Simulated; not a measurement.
Input for the program:
Input:
```yaml
crystal:
  periodic: [false, false, false]
  atoms:
    - {symbol: C, position_ang: [-0.00000000, -0.00000000, -0.47996454]}
    - {symbol: C, position_ang: [0.00000000, 0.00000000, 0.74605881]}
    - {symbol: H, position_ang: [-0.00000000, -0.00000000, -1.59656562]}
basis:
  gaussian:
    orbitals: 6-31G*
hamiltonian:
  xc: pbe
  dispersion: d3bjatm
total_charge: -1
```

**Question.** Give the total energy at the level the program with PBE-D3BJATM/6-31G*.

**Answer.** -76.5728 Eh

**Question.** Predict the number of basis functions from PBE-D3BJATM/6-31G*.

**Answer.** 32

A gas-phase anion may not be bound at this level; its values then depend on the basis.
